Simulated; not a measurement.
Reaction (substitution at a C–C bond): `CC(O)CCO` + arsine → `OCC[AsH2]` + ethanol

Gas-phase electronic energies from the program, PBE0-D4/def2-TZVP geometries. CBS: MP2 limit from def2 TZ/QZ plus the TZ coupled-cluster correction, frozen cores. For As outer-core shells are correlated without core-valence functions, which leaves a few kJ/mol of doubt a bond. Scalar relativity is left out up to krypton. Each species was taken in one conformer, which may not be the lowest.

```json
{"species": "`CC(O)CCO`", "CCSD(T)/CBS(def2) energy (Eh)": "-308.57703"}
{"species": "`[AsH3]`", "CCSD(T)/CBS(def2) energy (Eh)": "-2236.79077"}
{"species": "`OCC[AsH2]`", "CCSD(T)/CBS(def2) energy (Eh)": "-2390.47824"}
{"species": "`CCO`", "CCSD(T)/CBS(def2) energy (Eh)": "-154.88256"}
```

Question: Work out ΔE.

Answer: ΔE = (-2390.47824) + (-154.88256) − (-308.57703) − (-2236.79077) = 0.00700 Eh = +18.4 kJ/mol.

Largest T1 diagnostic among the species: 0.011.

Wall-clock times of runs on species here: PBE0-D4/def2-TZVP vibrational analysis (3 runs), 4.7 s to 3 min each. They ran on 2 to 4 threads (processor not recorded). Development build of the program.
